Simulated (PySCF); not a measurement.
These are M06-2X/def2-TZVP // B3LYP-D3(BJ)/def2-TZVP in PySCF values and carry that method's errors. Gas-phase values, no solvent. Excitations are Tamm–Dancoff values on a coarser integration grid. The basis has no diffuse functions, so Rydberg states are missing or too high.

Reference species (SMILES): `NC#C[SiH3]` (neutral, multiplicity 1).

| Quantity | Value |
|---|---|
| HOMO | -7.82 eV |
| S1 excitation (TDA) | 4.92 eV |

Changed species: `C(C#N)[SiH3]`.

Q: What does the change do to the HOMO and S1 excitation (TDA)?

A: the HOMO falls by 2.35 eV, to -10.17 eV; the S1 excitation (TDA) goes up by 2.20 eV, to 7.12 eV.
